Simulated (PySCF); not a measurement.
## Electric field gradients and quadrupole coupling constants

Cu(IMe)H, C5H9CuN2 (singlet state).
Structure used (PBE0-D3(BJ)/def2-SVP), in Å, numbered top down from 1:
```xyz
17
C5H9CuN2 angstrom
Cu     0.156   -0.138   -2.433
C      0.032   -0.030   -0.510
N      0.666    0.835    0.319
C      1.578    1.854   -0.144
C      0.329    0.615    1.638
C     -0.548   -0.423    1.641
N     -0.711   -0.798    0.324
C     -1.563   -1.873   -0.131
H      1.197    2.857    0.097
H      2.571    1.723    0.311
H      1.665    1.754   -1.233
H      0.733    1.205    2.456
H     -1.059   -0.918    2.463
H     -1.472   -1.930   -1.223
H     -1.248   -2.831    0.308
H     -2.612   -1.678    0.135
H      0.257   -0.223   -3.959
```

Field gradients from the PBE0/pcSseg-1 (pcSseg-2 on Cu) density (PySCF, non-relativistic), principal values in atomic units, ordered |Vxx| ≤ |Vyy| ≤ |Vzz|:

| atom | Vxx | Vyy | Vzz |
| --- | --- | --- | --- |
| Cu1 | 0.7976 | 0.8113 | -1.6089 |
| N3 | 0.1910 | 0.3487 | -0.5397 |
| N7 | 0.1910 | 0.3487 | -0.5397 |

Task: Find the asymmetry η = (Vxx − Vyy)/Vzz and the couplings χ = eQV/h (234.96 MHz × Q in barn × V in au), with Q(63Cu) = −0.22 b, Q(14N) = 0.02044 b.

Result: 
```csv
atom,environment,nucleus,η,χzz (MHz),χxx (MHz),χyy (MHz)
Cu1,copper bonded to C and H,63Cu,0.01,83.17,-41.23,-41.94
N3,nitrogen bonded to 3 C,14N,0.29,-2.592,0.917,1.675
N7,nitrogen bonded to 3 C,14N,0.29,-2.592,0.917,1.675
```

The gradient is axial or nearly so (η below 0.05) at Cu1. 

Task: What is Vzz at N3 in SI units (1 au = 9.71736 × 10²¹ V/m²)?

Result: -0.5397 au = -5.245 × 10²¹ V/m².

Were the hydrogens deuterons (Q(2H) = 0.00286 b), χzz would run from 75 kHz (H17) to 211 kHz (H12 and H13).

Isolated species at its PBE0-D3(BJ)/def2-SVP geometry, gas phase. The small basis limits the accuracy of the gradients. Field gradients at transition-metal nuclei can change strongly with the functional.

Time and hardware: the PBE0/pcSseg-1 Cu:pcSseg-2 NMR shielding run behind this (17 atoms in its input) needed 70 s of wall time on one thread of Arm Neoverse V1, with a peak memory of 1.2 GiB. The host was shared with other jobs, which can slow a run.
